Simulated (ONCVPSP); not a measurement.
**Logarithmic derivatives: Pa, ONCV**

| Item | Value |
| --- | --- |
| Element | Pa (Z = 91) |
| Generator | ONCVPSP 4.0.1 |
| Type | optimised norm-conserving Vanderbilt (ONCV) |
| Functional | PBE |
| Relativity | scalar-relativistic |
| Frozen core | [Xe] 4f14 5d10 |
| Valence charge | 13 |
| Reference configuration | 5f2 6s2 6p6 6d1 7s2 |
| Partial waves | 6s+7s: rc 2.45 bohr, ncon 4, nbas 8, qcut 5.9 1/bohr, 2 projectors; 6p: rc 2.50 bohr, ncon 4, nbas 8, qcut 5.3 1/bohr, 2 projectors, debl 1.4 Ha; 6d: rc 4.00 bohr, ncon 3, nbas 7, qcut 3.6 1/bohr, 2 projectors, debl 3.5 Ha; 5f: rc 1.85 bohr, ncon 5, nbas 9, qcut 9.6 1/bohr, 2 projectors, debl 1.8 Ha |
| Local potential | polynomial inside 1.60 bohr (lpopt 2, dvloc0 0 Ha) |
| Core correction | Teter function, fcfact 4.75, rcfact 1.15 |

The phase is arctan(r·R′/R) of the radial function R(r), unwrapped; energies in Ha, scanned from -3 to 5 Ha. A pole is an energy at which the radial function vanishes at the test radius. The pseudo phase is shifted by a multiple of π to meet the all-electron one at the reference energy, and phase errors are pseudo minus all-electron; the curves can meet again beyond the range given. Levels narrower than the energy grid can be missing from the lists of poles.

Task: For each channel, where are the poles, and over which energies does the pseudopotential scatter like the atom?

Result:

```csv
channel,radius (bohr),reference energy (Ha),"poles, all-electron","poles, pseudo",unbroken range about the reference energy with phases within 0.05 rad,phase error 1 Ha above the reference energy (rad)
s,2.49,-0.15,"-1.50, 2.99","-1.50, 2.92, 4.59",below 3.9,-0.001
p,2.53,-0.82,"-0.41, 4.05","-0.41, 3.82",below 4.5,-0.000
d,4.06,-0.09,"0.07, 1.50, 3.81","0.07, 1.57, 3.82",below 0.4,+0.040
f,1.88,-0.09,0.57,0.57,the whole range,+0.000
```

Note: no bound ghost flagged; GHOST(+) flagged for s at 114.7 eV.

Phases in the d channel:

| E (Ha) | all-electron | pseudo |
| --- | --- | --- |
| -2.98 | 1.457 | 1.457 |
| -2.54 | 1.446 | 1.446 |
| -2.10 | 1.432 | 1.432 |
| -1.66 | 1.410 | 1.411 |
| -1.22 | 1.376 | 1.377 |
| -0.78 | 1.305 | 1.306 |
| -0.34 | 0.972 | 0.977 |
| 0.10 | -1.617 | -1.613 |
| 0.54 | -2.775 | -2.562 |
| 0.98 | -4.527 | -4.496 |
| 1.42 | -4.693 | -4.678 |
| 1.86 | -4.799 | -4.781 |
| 2.30 | -5.124 | -5.040 |
| 2.74 | -7.571 | -7.547 |
| 3.18 | -7.771 | -7.770 |
| 3.62 | -7.834 | -7.834 |
| 4.06 | -7.880 | -7.878 |
| 4.50 | -7.941 | -7.930 |
| 4.94 | -8.146 | -8.055 |

Time and hardware: the ONCVPSP run behind this took 8.2 s of wall time on one thread (processor not recorded).
